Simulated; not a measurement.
Values are calculated unless marked as measured or tabulated.
Species: Ts I. Configuration: [Rn] 5f14 6d10 7s2 7p4 7d1 (a chosen configuration; the ground configuration is not known).

Level of theory: Dirac Kohn-Sham, BLYP, spin-unpolarised, spherical densities, finite nucleus; open shells fill j = l - 1/2 first; Fermi nuclear charge, rms radius 6.13 fm (estimated from 0.836 A^(1/3) + 0.57 fm) (a radial shooting solver on a logarithmic mesh with Libxc functionals).

Energy parts (hartree):
total: -53528.5259
kinetic: 80803.3275
electron-nucleus: -152262.0702
Hartree: 18703.1840
exchange-correlation: -772.9672

Orbitals (lengths in bohr, moments of r in powers of bohr; <r^-3> diverges for s and p1/2; r(90%) holds 90 % of the orbital's charge):
orbital  occ.  eigenvalue (hartree)  r(90%)  <r^-3>   <1/r>  small-component weight
1s1/2       2             -7945.866  0.0173       -   209.5                2.31e-01
2s1/2       2             -1651.776  0.0600       -   57.21                5.77e-02
2p1/2       2             -1618.478  0.0499       -   58.87                5.89e-02
2p3/2       4             -1102.914  0.0692   88100   30.32                4.27e-02
3s1/2       2             -447.6419   0.147       -   19.72                2.03e-02
3p1/2       2             -429.5237   0.139       -   20.01                2.06e-02
3p3/2       4             -303.8803   0.174   24490   12.43                1.57e-02
3d3/2       4             -273.7095   0.154    4452   12.33                1.56e-02
3d5/2       6             -253.5760   0.162    2837   11.33                1.47e-02
4s1/2       2             -131.1577   0.304       -   8.309                8.03e-03
4p1/2       2             -121.8544   0.300       -   8.305                8.00e-03
4p3/2       4             -85.52027   0.364    7336   5.746                6.13e-03
4d3/2       4             -70.68783   0.359    1316   5.579                5.90e-03
4d5/2       6             -65.13680   0.375   805.3   5.217                5.53e-03
4f5/2       6             -45.74398   0.355   222.3   5.011                5.17e-03
4f7/2       8             -44.08701   0.362   199.3   4.877                5.02e-03
5s1/2       2             -35.92584   0.584       -   3.843                3.13e-03
5p1/2       2             -31.60077   0.594       -   3.764                3.03e-03
5p3/2       4             -20.84767   0.717    2168   2.774                2.26e-03
5d3/2       4             -14.45661   0.763   357.1   2.577                2.02e-03
5d5/2       6             -12.98911   0.798   213.8   2.428                1.87e-03
6s1/2       2              -7.56665    1.16       -   1.750                1.01e-03
6p1/2       2              -5.88871    1.22       -   1.650                9.14e-04
5f5/2       6              -5.33773   0.924   46.53   2.092                1.45e-03
5f7/2       8              -5.00152   0.945   41.06   2.037                1.39e-03
6p3/2       4              -3.37554    1.53   478.1   1.229                6.07e-04
6d3/2       4              -1.35859    1.91   57.77  0.9992                4.12e-04
6d5/2       6              -1.12893    2.04   32.77  0.9302                3.63e-04
7s1/2       2              -0.98626    2.68       -  0.7007                2.05e-04
7p1/2       2              -0.56264    3.18       -  0.5970                1.49e-04
7p3/2       2              -0.26389    4.45   48.11  0.4173                7.37e-05
7d3/2       1              -0.02027    12.9  0.8177  0.1659                8.96e-06
7d5/2       0              -0.01728    14.2  0.4006  0.1488                6.95e-06

The highest occupied level is 7d3/2 at -0.552 eV. The electron density at the nucleus is 5.553e+07 e/bohr^3. The density falls to 0.001 e/bohr^3 at r = 4.84 bohr. Summed over all electrons, <r^2> = 158.7 bohr^2, which gives a Langevin (diamagnetic) susceptibility term of -126 x 10^-6 cm^3/mol.

Timing: the run behind this took 0.23 s (wall time) on one thread (processor not recorded).
